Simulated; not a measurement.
**Ligand exchange: BH(CH3)(NH2) + GaH2(SH) → BH(CH3)(SH) + GaH2(NH2)**

Species: BH(CH3)(NH2), singlet; GaH2(SH), singlet; BH(CH3)(SH), singlet; GaH2(NH2), singlet. The partners trade NH2 for SH: B–NH2 and Ga–SH bonds give way to B–SH and Ga–NH2.

Shapes, held fixed at every level: PBE0-D4/def2-TZVP. Flexible molecules stand in one conformer, not always the lowest. Programs: an electronic-structure code. The zero-point and thermal change to 298 K, harmonic and unscaled (PBE0-D4/def2-TZVP), is -4.0 kJ/mol.

```
              level                    kind  ΔH(298 K) (kJ/mol)  less CCSD(T)/def2-TZVPP core time (sum over the molecules)
   SPW92/def2-TZVPP                     LDA               +90.4                     +3.7                              6.2 s
BHLYP-D4/def2-TZVPP           global hybrid               +96.4                     +9.7                               13 s
 PBE0-D4/def2-TZVPP           global hybrid               +92.5                     +5.8                               13 s
 wB97M-V/def2-TZVPP  range-separated hybrid               +92.2                     +5.5                               50 s
     MP2/def2-TZVPP     perturbation theory               +85.0                     -1.7                                  –
   CCSD(T)/def2-SVP   coupled cluster or CI               +90.4                     +3.7                              8.8 s
    CCSD/def2-TZVPP   coupled cluster or CI               +88.5                     +1.8                                  –
 CCSD(T)/def2-TZVPP   coupled cluster or CI               +86.7                      0.0                            2.1 min
```

The highest level, CCSD(T)/def2-TZVPP, gives ΔH(298 K) = +86.7 kJ/mol; the levels span +85.0 to +96.4. The column of differences is taken from that level and isn't an error. No measured value is set beside it here. Relativity is left out for Ga. Outer-core shells of Ga are correlated in most correlated rows, in sets that cover them unevenly. Core time is wall time times threads, on shared x86 and Arm servers, and rough.

Timing: 28 timed runs behind this (inputs of 5 to 9 atoms) took 0.25 to 65 s of wall time each (median 1.9 s), on 2 to 4 threads of AMD EPYC 9R45 (where recorded). For example: CCSD(T)/def2-SVP single point (4 runs), 0.5 to 1.4 s each; PBE0-D4/def2-TZVPP single point (4 runs), 0.45 to 2.2 s each; BHLYP-D4/def2-TZVPP single point (4 runs), 0.45 to 2.1 s each; wB97M-V/def2-TZVPP single point (4 runs), 1.4 to 8.5 s each; CCSD(T)/def2-TZVPP single point (4 runs), 2.7 to 25 s each; PBE0-D4/def2-TZVP vibrational analysis (4 runs), 11 to 65 s each. Each time covers all that its run computed. Some hosts were shared, so the times are rough. The program was a development build.
